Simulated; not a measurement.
Species: neutral plutonium. Configuration: [Rn] 5f6 7s2.

Method: Dirac Kohn-Sham, Slater X-alpha with alpha = 0.768, spin-unpolarised, spherical densities, finite nucleus; open shells fill j = l - 1/2 first; Fermi nuclear charge, rms radius 5.8948 fm; computed with a radial shooting solver on a logarithmic mesh with Libxc functionals.

Energy parts (eV):
part                   energy
total              -808643.55
kinetic            1000358.18
electron-nucleus  -2095622.59
Hartree             301493.65
exchange            -14872.80

Orbitals (lengths in bohr, moments of r in powers of bohr; <r^-3> diverges for s and p1/2):
orbital  occ.  eigenvalue (eV)      <r^2>  <r^-3>       <r^4>   <1/r>  small-component weight
1s1/2       2        -121945.8  0.0002466       -   1.750e-07   127.2                1.34e-01
2s1/2       2        -22987.18   0.003615       -  0.00002343   32.35                3.17e-02
2p1/2       2        -22224.04   0.002473       -  0.00001326   32.37                3.19e-02
2p3/2       4        -17954.08   0.003633   38300  0.00002596   23.38                2.67e-02
3s1/2       2        -5847.890    0.02338       -   0.0008314   11.75                1.09e-02
3p1/2       2        -5491.751    0.02091       -   0.0006995   11.68                1.09e-02
3p3/2       4        -4501.534    0.02699    9597    0.001141   9.297                9.38e-03
3d3/2       4        -3927.575    0.02018    1714   0.0007166   9.205                9.28e-03
3d5/2       6        -3728.616    0.02179    1302   0.0008235   8.734                8.90e-03
4s1/2       2        -1508.831     0.1078       -     0.01666   5.048                4.01e-03
4p1/2       2        -1345.530     0.1070       -     0.01680   4.945                3.91e-03
4p3/2       4        -1083.913     0.1340    2567     0.02614   4.123                3.32e-03
4d3/2       4        -821.1582     0.1324   432.7     0.02699   3.949                3.11e-03
4d5/2       6        -773.2374     0.1409   319.5     0.03046   3.783                2.97e-03
4f5/2       6        -426.8409     0.1324   80.16     0.03105   3.527                2.63e-03
4f7/2       8        -414.0696     0.1365   74.80     0.03291   3.465                2.58e-03
5s1/2       2        -336.7001     0.4558       -      0.2912   2.261                1.32e-03
5p1/2       2        -271.7120     0.4919       -      0.3452   2.152                1.23e-03
5p3/2       4        -207.7138     0.6173   624.6      0.5446   1.842                1.02e-03
5d3/2       4        -111.8137     0.7733   87.77      0.9040   1.620                8.17e-04
5d5/2       6        -102.2796     0.8273   63.72       1.037   1.556                7.70e-04
5f5/2       6          -2.4792      2.505   6.972       18.22  0.9881                3.41e-04
5f7/2       0          -1.4398      2.838   6.201       26.75  0.9511                3.19e-04
6s1/2       2         -48.7156      2.242       -       7.274  0.9441                3.17e-04
6p1/2       2         -29.9187      2.841       -       12.17  0.8327                2.51e-04
6p3/2       4         -19.9065      3.878   91.72       23.16  0.6976                1.84e-04
7s1/2       2          -3.6165      19.14       -       582.8  0.3057                3.41e-05

The highest occupied level is 5f5/2 at -2.479 eV. The density falls to 0.001 e/bohr^3 at r = 5.20 bohr. The electron density at the nucleus is 7.226e+06 e/bohr^3. For comparison, the ionisation energy in NIST's Atomic Spectra Database is 6.026 eV (measured). In exact Kohn-Sham theory the highest level is minus the ionisation energy, but local and semilocal functionals leave it too shallow, through self-interaction and a potential that decays too fast; potentials with the right tail come closer.

Beside tabulated values, note that spin-unpolarised runs miss the spin-polarisation part of the exchange energy of open shells.

Cost: the run behind this took 0.18 s (wall time) on one thread (processor not recorded).
